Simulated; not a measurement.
Gas-phase electronic energies from the program, PBE0-D4/def2-TZVP geometries. CCSD(T)/CBS adds triple-zeta CCSD(T) − MP2 to the extrapolated MP2 energy (def2 sets, frozen cores). This one scheme is used for every species, atoms too. For atomizations the MP2-based limit and the directly extrapolated one differ by several kJ/mol either way, and by 10 to 25 for some Ge, Se and Sn compounds, so smaller differences from it don't rank the levels. Functionals use def2-TZVPP. Open shells (•) are unrestricted, without spin–orbit coupling. Spin–orbit coupling would lower the free atoms: a little for C, Si. Bonds to Zn are less sure, by a few kJ/mol each and by 10 to 20 or more in all where they break to atoms, as the def2 sets lack core-valence functions. Scalar relativity is left out up to krypton. One conformer a species, not always the lowest.

`C=[CH][Zn][SiH3]` → 2 C• + 6 H• + Si• + Zn (atom)  (atomization)

```csv
level,ΔE (eV)
B97M-V,33.38
r2SCANh-D4,33.39
```

Q: What does CCSD(T)/CBS give? (Best estimate.)

A: the program gave: +33.30 eV. The listed levels differ from it by 0.08, 0.09 eV.

Largest T1 diagnostic among the species: 0.017.

From r2SCAN to r2SCAN0 (25 % exact exchange), in def2-TZVPP and without D4, ΔE moves by −0.37 eV: exact exchange takes away binding that semilocal exchange gives to molecules. In def2-TZVPP, CCSD(T) changes the Hartree–Fock value by +7.61 eV (the triples alone add +0.44 eV) and MP2 changes it by +7.84 eV; breaking electron pairs costs correlation energy, which Hartree–Fock lacks.

Wall-clock times of runs on species here (10 atoms): PBE0-D4/def2-TZVPP single point, 2.9 s; r2SCANh-D4/def2-TZVPP single point, 4.4 s; B97M-V/def2-TZVPP single point, 6.5 s; PBE0-D4/def2-TZVP relaxation, 36 s; PBE0-D4/def2-TZVP vibrational analysis, 1.9 min. They ran on 4 threads of AMD EPYC 7R43. The hosts were shared, so the times are rough. The program was a development build.
